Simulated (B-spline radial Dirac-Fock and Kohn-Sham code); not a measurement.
**Radiative decay of the 2p1/2 hole in Fm⁺**

System: Fm⁺, configuration [Rn] 5f12 7s1.

Level of theory: independent-particle radiative and Coulomb Auger rates from relativistic LDA hole-state orbitals, with Dirac-Fock energies; a radial B-spline solver.

```
 line  multipole  energy (eV)  rate (s⁻¹)  share (%)
   Lη         E1      19426.4    2.09e+14       2.14
L2-M3         E2      21226.1    1.24e+13      0.127
  Lβ1         E1      21886.6    7.29e+15       74.7
  Lγ5         E1      24682.6    5.88e+13      0.603
L2-N3         E2      25257.0    3.99e+12     0.0409
  Lγ1         E1      25569.7    1.76e+15       18.0
L2-N6         E2            –    1.36e+13      0.139
L2-O1         E1      26184.1    1.64e+13      0.168
  Lγ6         E1      26486.9    3.87e+14       3.96
L2-P1         E1            –    3.30e+12     0.0339
```

The listed lines hold 99.9 % of the radiative rate. A dash stands for an energy that rests on an unreliable hole state. The radiative width is 6.42 eV in the length form and 6.60 eV in the velocity form; the two differ because the transition energies are not eigenvalue differences of the potential that gave the orbitals.

Values without a named source are computed, but for edge energies of neutral atoms, which are taken from tables.
